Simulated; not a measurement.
All-electron atom: Zn2+ in [Ne] 3p6 3d10 4f2 (not the ground configuration).

Method: scalar-relativistic Kohn-Sham, Wu-Cohen GGA, spin-polarised, spherical densities, finite nucleus; open shells are filled with parallel spins first; Fermi nuclear charge, rms radius 3.9283 fm; computed with a radial shooting solver on a logarithmic mesh with Libxc functionals.

Energy parts (eV):
part                       energy
total                  -48509.910
kinetic                 49278.881
electron-nucleus      -115538.941
Hartree                 19624.945
exchange-correlation    -1874.796

Orbitals (lengths in bohr, moments of r in powers of bohr):
orbital  occ.  eigenvalue (eV)     <r^2>
1s down     1        -9588.912  0.003405
1s up       1        -9588.912  0.003405
2s down     1        -1216.554   0.06034
2s up       1        -1216.550   0.06034
2p down     3        -1063.383   0.04811
2p up       3        -1063.380   0.04811
3s up       0        -183.9986    0.5187
3s down     0        -183.9971    0.5186
3p up       3        -137.8670    0.5666
3p down     3        -137.8613    0.5664
3d up       5         -62.4548    0.7340
3d down     5         -62.4341    0.7330
4p up       0         -27.5469     5.518
4p down     0         -27.3211     5.170
4d up       0         -15.0037     11.62
4f up       2          -7.7154     25.35

The highest occupied level is 4f up at -7.715 eV. The configuration is held as typed, so some empty levels lie below it. The electron density at the nucleus is 2.498e+04 e/bohr^3 (large components only). Spin moment in Bohr magnetons: 2. The spin density at the nucleus is 0.004711 e/bohr^3 (1s 0.000864, 2s 0.003847).

The run behind this took 0.16 s of wall time on one thread (processor not recorded).
